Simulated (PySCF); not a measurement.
Species: `C[C@@H](CC(C)(O)C)O` (hexylene glycol). The columns A, B, C and D hold Mulliken, IAO, Hirshfeld and ESP-fitted charges (e) of one PBE0/pcSseg-1 density (PySCF), in a shuffled order. Coordinates in Å (PBE0-D3(BJ)/def2-SVP); the density's dipole moment is (-3.14, -1.82, 0.46) D.

```
atom       x       y       z       A       B       C       D
  C1   1.791  -1.063  -2.112  -0.550  -0.123  -0.412  -0.220
  C2   0.472  -0.490  -1.631  +0.556  +0.041  +0.115  +0.002
  O3   0.724   0.790  -1.119  -0.666  -0.243  -0.575  -0.447
  C4  -0.180  -1.397  -0.587  -0.440  -0.081  -0.278  -0.135
  C5  -1.586  -0.996  -0.127  +0.654  +0.092  +0.239  -0.234
  C6  -2.042  -1.912   1.004  -0.626  -0.124  -0.422  -0.158
  C7  -2.594  -1.017  -1.272  -0.595  -0.125  -0.426  -0.180
  O8  -1.470   0.338   0.376  -0.658  -0.177  -0.540  -0.453
  H9   2.266  -0.360  -2.812  +0.156  +0.042  +0.148  +0.126
 H10   2.476  -1.207  -1.262  +0.144  +0.037  +0.136  +0.109
 H11   1.651  -2.027  -2.623  +0.118  +0.038  +0.130  +0.102
 H12  -0.207  -0.430  -2.510  -0.039  +0.020  +0.096  +0.090
 H13  -0.038   1.017  -0.565  +0.391  +0.112  +0.344  +0.235
 H14   0.478  -1.421   0.298  +0.133  +0.036  +0.135  +0.122
 H15  -0.233  -2.426  -0.978  +0.105  +0.041  +0.131  +0.113
 H16  -2.099  -2.960   0.674  +0.160  +0.044  +0.139  +0.112
 H17  -3.042  -1.619   1.364  +0.151  +0.037  +0.129  +0.102
 H18  -1.340  -1.847   1.849  +0.159  +0.042  +0.146  +0.126
 H19  -2.317  -0.298  -2.056  +0.139  +0.041  +0.144  +0.133
 H20  -3.599  -0.749  -0.904  +0.138  +0.038  +0.129  +0.104
 H21  -2.664  -2.016  -1.726  +0.163  +0.045  +0.142  +0.115
 H22  -2.352   0.664   0.588  +0.406  +0.167  +0.349  +0.237
```

Question: Which column most likely holds the ESP-fitted charges?

Answer: A. Σ q r misses the density's dipole by 0.04 D (A), 1.29 D (C), 1.32 D (B), 3.20 D (D). Charges fitted to the outside potential are the only set here that is tied to the molecule's multipoles.

Question: And the Hirshfeld charges?

Answer: B. The mean sizes are 0.079 e (B), 0.166 e (D), 0.241 e (C), 0.325 e (A), and Hirshfeld charges are commonly the smallest of these schemes.

As computed, A = ESP-fitted, B = Hirshfeld, C = IAO, D = Mulliken. Hydrogens on carbon: ESP-fitted -0.04 to +0.16, Hirshfeld +0.02 to +0.05, IAO +0.10 to +0.15, Mulliken +0.09 to +0.13 e.

The Mulliken scheme counts on each atom the diagonal of the density matrix times the overlap matrix over that atom's basis functions. The ESP scheme fits charges at the nuclei, held to the total charge, to the electrostatic potential on points at 1.4 to 2.0 times the van der Waals radii.

One conformer (not necessarily the lowest) at the PBE0-D3(BJ)/def2-SVP geometry, without solvent, vibrations or thermal averaging.

The values belong to the conformer `[CH3:1][C@H:2]([OH:3])[CH2:4][C:5]([CH3:6])([CH3:7])[OH:8]`: C1–C2–C4–C5 -174°, C2–C4–C5–C6 -175°, H–O3–C2–C1 -162°, H–O8–C5–C4 174°.

Run time: the PBE0/pcSseg-1 NMR shielding run behind this (22 atoms in its input) took 38 s on one thread (processor not recorded).
